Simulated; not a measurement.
Input (RPA@PBE/cc-pVTZ):

Input:
```yaml
crystal:
  periodic: [false, false, false]
  atoms:
    - {symbol: O, position_ang: [1.99371426, 0.03772467, 0.04499679]}
    - {symbol: C, position_ang: [0.61663411, 0.12593888, 0.01625058]}
    - {symbol: C, position_ang: [-0.22422244, 1.18741002, 0.01927454]}
    - {symbol: C, position_ang: [-1.61425801, 0.70321479, -0.02144840]}
    - {symbol: C, position_ang: [-1.43956845, -0.63461765, -0.04489355]}
    - {symbol: O, position_ang: [-0.02543954, -1.04995275, -0.02200572]}
    - {symbol: H, position_ang: [2.19089667, -0.90557189, 0.03010753]}
    - {symbol: H, position_ang: [0.10772503, 2.21812507, 0.04768665]}
    - {symbol: H, position_ang: [-2.07633070, -1.50640483, -0.07682182]}
basis:
  gaussian:
    orbitals: cc-pVTZ
hamiltonian:
  xc: pbe
total_charge: -1
magnetization: {spin_polarized: false}
correlation: {method: rpa, electrons: outside_noble_gas}
```

Output:

```
Functional definition: PBE
integrals: 0.39 GiB planned
1327 factors; integrals over basis functions are off by at most 9.5e-4 eV
0.37 GiB of the device are held for the grids
0.99 GiB of device memory are held for the factors and their scratch space
mean field: 1.46 GiB planned
mean field evaluation 1: about -8270.1002 eV, gradient 7.0e1 eV
mean field evaluation 2: about -8270.0890 eV, gradient 7.0e1 eV
mean field evaluation 4: about -8278.6548 eV, gradient 3.9e1 eV
mean field evaluation 8: about -8282.0755 eV, gradient 7.0e-1 eV
mean field evaluation 16: about -8282.0752 eV, gradient 2.6e-3 eV
mean field evaluation 32: about -8240.7442 eV, gradient 6.2e1 eV
mean field -8282.07517163 eV, -304.3606487653 hartree, gradient 3.7e-6 eV, S^2 0.000000; 0 other end points of the search recorded, 0 dependent functions left out
6 core orbitals not correlated
reference -8241.59700634 eV, -302.8731036280 hartree; 16, 16 occupied and 200, 200 virtual orbitals, 1327 factors
Total energy: -8287.99288078 eV, -304.5781205652 hartree
```
